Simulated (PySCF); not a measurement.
A survey of ¹⁵N NMR shifts

[PySCF: structure optimised with GFN2-xTB; shieldings: GIAO PBE0/pcSseg-1; non-relativistic Hamiltonian; one computed conformer; isolated molecule; averaged over atoms made equivalent by symmetry, fast rotation or ring inversion]

Shieldings were converted by a linear fit to measured shifts: ¹⁵N (scatter 6.3 ppm rms vs CH3NO2, solution or neat liquid). A few per cent of atoms miss by over 2 rms, more outside the fitted compound classes.

Problem. Give the ¹⁵N shifts of `N#C[Si@](N)(P)n1ccnc1`, `C=CC[Si@H](Cl)/N=C\C`, `CC[Si@@H](C#N)CCCl`, `O=CNC1C=C1`, `C=N/C=C\OC(F)F`.

Solution. 
```
                                                           compound                             environment  δ (ppm)
[N:1]#[C:2][Si@:3]([NH2:4])([PH2:5])[n:6]1[cH:7][cH:8][n:9][cH:10]1                    N1: nitrile nitrogen    -64.5
[N:1]#[C:2][Si@:3]([NH2:4])([PH2:5])[n:6]1[cH:7][cH:8][n:9][cH:10]1  N9: pyridine-type nitrogen of an azole   -106.1
[N:1]#[C:2][Si@:3]([NH2:4])([PH2:5])[n:6]1[cH:7][cH:8][n:9][cH:10]1          N6: pyrrole-type ring nitrogen   -217.0
[N:1]#[C:2][Si@:3]([NH2:4])([PH2:5])[n:6]1[cH:7][cH:8][n:9][cH:10]1          N4: nitrogen bonded to Si, 2 H   -358.0
                                               C=CC[Si@H](Cl)/N=C\C                          imine nitrogen    -39.8
                                                 CC[Si@@H](C#N)CCCl                        nitrile nitrogen    -58.3
                                                         O=CNC1C=C1                     amide-type nitrogen   -241.6
                                                     C=N/C=C\OC(F)F                          imine nitrogen    -42.5
```

Timing: 5 timed runs behind this (PBE0/pcSseg-1 NMR shielding; inputs of 11 to 18 atoms) took 12 s to 2.7 min of wall time each (median 32 s), on one thread of various AMD EPYC, Arm Neoverse and Intel Xeon processors (where recorded). Some hosts were shared with other jobs.
